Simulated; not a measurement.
The numbers below are computed, except where a source is named.
Species: Ac III. Configuration: [Rn] 7s1 (the NIST ground configuration). Code: a radial shooting solver on a logarithmic mesh with Libxc functionals. Model: scalar-relativistic Kohn-Sham, PBE, spin-polarised, spherical densities, point nucleus; open shells are filled with parallel spins first (spin-orbit coupling, left out, can overturn this in heavy ions).

Local quantities along the radius. ELF = 1/(1 + alpha^2) is the electron localisation function; alpha = (tau - tau_W)/tau_unif compares the Pauli kinetic energy density with that of the uniform gas (summed over spins); s = |grad rho|/(2 (3 pi^2)^(1/3) rho^(4/3)) is the reduced gradient; r v_xc is r times the local exchange-correlation potential of spin up (hartree bohr). tau is taken from the large components.

r (bohr),ELF,alpha,s,r v_xc
0.001453,0.999,0.02530,0.7917,-0.1928
0.001706,0.999,0.02781,0.7461,-0.2097
0.001986,0.999,0.03083,0.7110,-0.2278
0.00233,0.999,0.03491,0.6819,-0.2490
0.002735,0.998,0.04027,0.6603,-0.2724
0.003209,0.998,0.04744,0.6460,-0.2977
0.003736,0.997,0.05667,0.6389,-0.3233
0.004384,0.995,0.07018,0.6381,-0.3514
0.005145,0.992,0.08960,0.6443,-0.3801
0.005989,0.987,0.1166,0.6564,-0.4072
0.007029,0.975,0.1595,0.6752,-0.4344
0.008248,0.951,0.2264,0.6988,-0.4594
0.009602,0.904,0.3261,0.7223,-0.4800
0.01127,0.806,0.4900,0.7404,-0.4978
0.01322,0.649,0.7355,0.7374,-0.5119
0.01539,0.483,1.034,0.6961,-0.5228
0.01807,0.364,1.322,0.5983,-0.5346
0.0212,0.336,1.405,0.4622,-0.5587
0.02468,0.395,1.237,0.3469,-0.6083
0.02896,0.527,0.9483,0.2856,-0.6861
0.03399,0.661,0.7161,0.2896,-0.7688
0.03957,0.734,0.6028,0.3342,-0.8351
0.04643,0.734,0.6026,0.4009,-0.8819
0.05449,0.643,0.7452,0.4610,-0.9009
0.06343,0.485,1.031,0.4708,-0.8985
0.07444,0.360,1.334,0.3860,-0.8991
0.08735,0.384,1.266,0.2539,-0.9594
0.1025,0.540,0.9233,0.2041,-1.087
0.1193,0.676,0.6922,0.2547,-1.194
0.14,0.701,0.6529,0.3607,-1.242
0.1643,0.566,0.8759,0.4588,-1.210
0.1913,0.354,1.352,0.4354,-1.141
0.2245,0.316,1.470,0.2435,-1.157
0.2635,0.514,0.9725,0.1517,-1.334
0.3067,0.685,0.6777,0.2234,-1.472
0.36,0.709,0.6399,0.3621,-1.505
0.4224,0.584,0.8446,0.5052,-1.414
0.4918,0.382,1.273,0.5531,-1.276
0.5771,0.327,1.433,0.4226,-1.207
0.6772,0.507,0.9855,0.3314,-1.286
0.7884,0.650,0.7334,0.3993,-1.334
0.9252,0.611,0.7972,0.5344,-1.290
1.086,0.452,1.102,0.6312,-1.184
1.264,0.362,1.326,0.6120,-1.105
1.483,0.450,1.105,0.5553,-1.095
1.741,0.627,0.7707,0.6170,-1.095
2.026,0.685,0.6787,0.7968,-1.045
2.378,0.569,0.8707,1.070,-0.9431
2.791,0.360,1.334,1.348,-0.8329
3.275,0.301,1.525,1.522,-0.7551
3.812,0.469,1.064,1.710,-0.6961
4.474,0.763,0.5580,2.253,-0.5744
5.25,0.923,0.2880,3.426,-0.4954
6.112,0.973,0.1658,5.701,-0.4676
7.172,0.989,0.1061,11.01,-0.3696
8.417,0.994,0.08052,24.22,-0.2235
9.798,0.995,0.07215,58.74,-0.1129

On this mesh the ELF has minima near r = 0.021, 0.074, 0.22, 0.58, 1.3, 3.3 bohr, which separate the shells, and maxima near 0.046 (0.73), 0.14 (0.70), 0.36 (0.71), 0.79 (0.65), 2.0 (0.68).

Self-consistent cycle (total energy in hartree, residual of the potential): 1: -25689.73754, 2e+01; 2: -25701.32020, 9e+00; 3: -25703.50573, 1e+00; 4: -25703.23830, 3e-01; 5: -25703.24778, 6e-02; 6: -25703.25699, 1e-02; 7: -25703.25714, 4e-03; 8: -25703.25712, 4e-04; 9: -25703.25712, 2e-05; 10: -25703.25712, 9e-06; 11: -25703.25712, 2e-06; 12: -25703.25712, 5e-08; 13: -25703.25712, 3e-08; 14: -25703.25712, 8e-09.

The run behind this took 0.49 s of wall time on one thread of Arm Neoverse N1. The host was shared with other jobs.
